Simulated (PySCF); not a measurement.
Isomers of CH6N2Si. Gas-phase values, no solvent. One relaxed conformer stands for each flexible species; it need not be the lowest. Strings in code marks are SMILES.

The HOMO–LUMO gap from two functionals at the same geometries (PBE0-D4/def2-TZVP), both in PySCF: PBE-D3(BJ)/def2-TZVP and B3LYP-D3(BJ)/def2-TZVP. B3LYP has the VWN-RPA correlation part, as in Gaussian. 

```
species        PBE-D3(BJ)/def2-TZVP (eV)  B3LYP-D3(BJ)/def2-TZVP (eV)
-------------  -------------------------  ---------------------------
`N/C=[SiH]\N`                       2.37                         3.63
`C=N[SiH2]N`                        3.65                         5.70
`C1N[SiH2]N1`                       4.31                         6.07
```

Over these rows, drawn at random from the members with no instability flagged (it was tested for open shells, ions and some series alone), PBE minus B3LYP-D3(BJ): mean -1.69 eV, from -2.06 eV to -1.26 eV.
